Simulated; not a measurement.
Input:

Input:
```yaml
crystal:
  periodic: [false, false, false]
  atoms:
    - {symbol: Hg, position_ang: [-0.00000000, -0.00000000, -1.03539580]}
    - {symbol: I, position_ang: [0.00000000, 0.00000000, 1.56286159]}
basis:
  gaussian:
    orbitals: def2-TZVPD
hamiltonian:
  xc: {name: CAM-B3LYP}
magnetization: {spin_polarized: true, initial_magnetization: 1}
```

**Question.** What final total energy does it print?

**Answer.** -451.17849 Eh (CAM-B3LYP/def2-TZVPD). The basis has 105 functions.
